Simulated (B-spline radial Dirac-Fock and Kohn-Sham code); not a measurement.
## Electron momentum distribution of Es⁴³⁺: Compton profiles

System: the Es⁴³⁺ ion, configuration [Kr] 4d10 4f10.

Model: the impulse approximation on configuration-average Dirac-Fock orbitals. Program: a radial atomic solver. pz is in atomic units of momentum; subshell profiles are per electron, for a selection of subshells; open shells are spread over both j values by their weights.

```tsv
pz	J total	J 1s1/2	J 3p3/2	J 3d3/2	J 4f7/2
0	2.134	0.00658	0.0343	0.0220	0.0382
0.63	2.130	0.00658	0.0343	0.0220	0.0382
0.85	2.126	0.00658	0.0343	0.0220	0.0382
1.2	2.117	0.00658	0.0343	0.0220	0.0382
1.6	2.104	0.00658	0.0343	0.0220	0.0382
2.1	2.081	0.00658	0.0343	0.0220	0.0382
2.9	2.029	0.00657	0.0342	0.0220	0.0382
3.9	1.938	0.00656	0.0339	0.0220	0.0381
5.3	1.763	0.00654	0.0329	0.0219	0.0376
7.2	1.465	0.00651	0.0303	0.0218	0.0352
9.8	1.061	0.00644	0.0245	0.0211	0.0277
13	0.7062	0.00634	0.0160	0.0192	0.0165
18	0.4075	0.00613	0.00605	0.0142	0.00561
25	0.2120	0.00576	0.00179	0.00734	0.00107
33	0.1122	0.00524	0.00152	0.00290	0.000174
```

J(0) = 2.134. The 4d5/2 subshell gives the largest part, 14 %.

Mean momentum ⟨p⟩ by subshell (a.u.): 1s1/2 129, 2s1/2 45.8, 2p1/2 59.0, 2p3/2 45.1, 3s1/2 22.5, 3p1/2 26.7, 3p3/2 22.5, 3d3/2 27.0, 3d5/2 25.9, 4s1/2 12.5, 4p1/2 14.1, 4p3/2 12.5, 4d3/2 14.1, 4d5/2 13.7, 4f5/2 15.3, 4f7/2 15.1.

Values without a named source are computed, but for edge energies of neutral atoms, which are taken from tables.
